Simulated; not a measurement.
Bi II, 82 electrons, occupied as [Hg] 6p1 7s1 (not the ground configuration).

Calculated with a radial shooting solver on a logarithmic mesh with Libxc functionals: Dirac Kohn-Sham, BP86, spin-unpolarised, spherical densities, finite nucleus; open shells fill j = l - 1/2 first; Fermi nuclear charge, rms radius 5.5211 fm.

Energy parts (eV):
total: -587133.40
kinetic: 685787.37
electron-nucleus: -1486887.95
Hartree: 224867.24
exchange-correlation: -10900.05

Orbitals (lengths in bohr, moments of r in powers of bohr):
| orbital | occ. | eigenvalue (eV) | <r^4> | <r^2> | <r> | small-component weight |
|---|---|---|---|---|---|---|
| 1s1/2 | 2 | -90473.11 | 3.332e-07 | 0.0003464 | 0.01580 | 1.00e-01 |
| 2s1/2 | 2 | -16251.44 | 0.00004749 | 0.005189 | 0.06579 | 2.32e-02 |
| 2p1/2 | 2 | -15622.95 | 0.00002788 | 0.003643 | 0.05388 | 2.34e-02 |
| 2p3/2 | 4 | -13302.75 | 0.00004563 | 0.004822 | 0.06292 | 2.05e-02 |
| 3s1/2 | 2 | -3931.259 | 0.001711 | 0.03361 | 0.1710 | 7.84e-03 |
| 3p1/2 | 2 | -3645.291 | 0.001477 | 0.03049 | 0.1615 | 7.79e-03 |
| 3p3/2 | 4 | -3125.842 | 0.002121 | 0.03680 | 0.1780 | 6.95e-03 |
| 3d3/2 | 4 | -2654.081 | 0.001385 | 0.02802 | 0.1545 | 6.84e-03 |
| 3d5/2 | 6 | -2543.954 | 0.001542 | 0.02972 | 0.1595 | 6.61e-03 |
| 4s1/2 | 2 | -911.0581 | 0.03716 | 0.1606 | 0.3770 | 2.71e-03 |
| 4p1/2 | 2 | -786.3468 | 0.03902 | 0.1625 | 0.3777 | 2.62e-03 |
| 4p3/2 | 4 | -658.3378 | 0.05504 | 0.1933 | 0.4124 | 2.29e-03 |
| 4d3/2 | 4 | -454.7423 | 0.06285 | 0.2000 | 0.4161 | 2.09e-03 |
| 4d5/2 | 6 | -430.8495 | 0.06956 | 0.2105 | 0.4271 | 2.01e-03 |
| 5s1/2 | 2 | -168.7088 | 0.8613 | 0.7750 | 0.8317 | 7.45e-04 |
| 4f5/2 | 6 | -166.7284 | 0.1013 | 0.2291 | 0.4380 | 1.65e-03 |
| 4f7/2 | 8 | -161.2371 | 0.1071 | 0.2355 | 0.4442 | 1.62e-03 |
| 5p1/2 | 2 | -125.4126 | 1.149 | 0.8830 | 0.8852 | 6.58e-04 |
| 5p3/2 | 4 | -100.7350 | 1.701 | 1.071 | 0.9748 | 5.54e-04 |
| 5d3/2 | 4 | -40.2542 | 4.676 | 1.678 | 1.205 | 3.65e-04 |
| 5d5/2 | 6 | -37.2375 | 5.407 | 1.799 | 1.248 | 3.42e-04 |
| 6s1/2 | 2 | -24.9968 | 35.99 | 4.904 | 2.089 | 1.27e-04 |
| 6p1/2 | 1 | -15.7481 | 77.87 | 7.047 | 2.492 | 8.75e-05 |
| 6p3/2 | 0 | -13.1984 | 123.4 | 8.870 | 2.796 | 6.96e-05 |
| 7s1/2 | 1 | -6.4050 | 1321 | 30.62 | 5.251 | 2.20e-05 |
| 6d3/2 | 0 | -4.8723 | 1123 | 26.64 | 4.835 | 2.13e-05 |
| 6d5/2 | 0 | -4.7482 | 1224 | 27.92 | 4.956 | 2.04e-05 |
| 7p1/2 | 0 | -4.5069 | 2680 | 43.50 | 6.249 | 1.70e-05 |
| 7p3/2 | 0 | -4.0538 | 3549 | 50.00 | 6.690 | 1.59e-05 |

The highest occupied level is 7s1/2 at -6.405 eV. The configuration is held as typed, so some empty levels lie below it. The electron density at the nucleus is 2.97e+06 e/bohr^3.

Cost: the calculation behind this needed 0.18 s on one thread of Arm Neoverse V2. The host was shared with other jobs.
